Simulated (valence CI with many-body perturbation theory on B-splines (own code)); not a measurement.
# The 83-electron sequence from Bi to Fm17+

Method: configuration interaction combined with many-body perturbation theory (CI+MBPT): five valence electrons over a frozen Dirac-Fock core [Xe] 4f14 5d10, a basis of 9 s, 9 p, 8 d, 6 f, 3 g, 1 h functions for each j, with the one-electron correlation potential Σ1, the two-electron term Σ2, the three-electron term Σ3, Breit, model QED; selected CI, second order for the rest, scaled by the run's own slope (own B-spline code, finite nucleus). Basis and details of the method differ along the sequence, and some ions are missing.

Excitation energies in eV above the lowest level of each ion. Labels name the leading LS component, so a column can jump where levels mix; a blank means that no level of the computed list carries the label, and where several do, the lowest of them is shown. The ionisation energies from NIST are mostly theoretical or semi-empirical. By estimate, terms of the open shell hold to 2 to 4 % up to charges of about 25 and to about 1 % beyond; near the neutral end and where shells cross, configurations can be misplaced by 0.1 to 0.6 eV.

```tsv
Ion	Lowest level	IE (eV)	IE, NIST (eV)	6s²6p³ ²D°_5/2	6s²6p³ ²P°_3/2	6s²6p³ ²P°_1/2
Bi	6s²6p³ ⁴S°_3/2	7.2213	7.28552	1.928	4.140	2.685
Po+	6s²6p³ ⁴S°_3/2	16.116	19.3 ± 1.7	2.735	5.850	3.693
At2+	6s²6p³ ⁴S°_3/2	26.498	26.58 ± 0.05	3.619	7.694	4.726
Rn3+	6s²6p³ ⁴S°_3/2	38.169	36.9 ± 1.7	4.599	9.715	5.829
Fr4+	6s²6p³ ²P°_3/2	51.014	50 ± 1.9	5.669	0	7.014
Ra5+	6s²6p³ ²P°_3/2	64.966	64 ± 2	6.832	0	8.286
Ac6+	6s²6p³ ²P°_3/2	79.973	79 ± 2	8.087	0	9.650
Th7+	6s²6p³ ²P°_3/2	95.997	95 ± 2.1	9.412	0	11.11
Pa8+	6s²6p³ ²P°_3/2	113.01	111 ± 2.2	10.36	0	12.66
Cm13+	5f6s²6p² ²F°_5/2	223.73	235 ± 12		11.39	
Bk14+	5f6s²6p² ²F°_5/2	252.03	259 ± 12			
Cf15+	5f6s²6p² ²F°_5/2	280.6	286 ± 15			
Es16+	5f²6s²6p ⁴I°_9/2	306.66	317 ± 16			
Fm17+	5f³6s² ⁴I°_9/2	336.95	351 ± 17
```

NIST lists another ground level for Bk14+, Cf15+, Es16+.

(1) Does the computed ground configuration or its J change in this range?

Shares of the ionisation energy in eV, for some of the ions:

| Ion | Σ1 | Σ2 | Σ3 | Breit | QED |
| --- | --- | --- | --- | --- | --- |
| Bi | 0.440 | -0.302 | 0.0147 | 0.00791 | 0.00404 |
| At2+ | 0.888 | -0.368 | 0.00281 | -0.00196 | 0.00341 |
| Fr4+ | 1.19 | -0.391 | -0.0321 | -0.0154 | 0.00157 |
| Ac6+ | 1.42 | -0.412 | -0.0572 | -0.0313 | -0.00147 |
| Pa8+ | 1.62 | -0.435 | -0.0792 | -0.0499 | -0.00438 |
| Bk14+ | 2.23 | 1.53 | -0.00534 | 0.122 | 0.0700 |
| Es16+ | 2.83 | -0.814 | -0.0597 | -0.425 | -0.0133 |

## Answers

(1) Yes, from 6s²6p³ ²P°_3/2 in Pa8+ to 5f6s²6p² ²F°_5/2 in Cm13+; from 5f6s²6p² ²F°_5/2 in Cf15+ to 5f²6s²6p ⁴I°_9/2 in Es16+; from 5f²6s²6p ⁴I°_9/2 in Es16+ to 5f³6s² ⁴I°_9/2 in Fm17+.

Run times: 14 timed runs behind this took 11 to 16 min of wall time each (median 14 min), on one thread of AMD EPYC 9R14 (Zen 4) or Intel Xeon at 2.3 GHz. The hosts were shared with other jobs, which can slow a run.
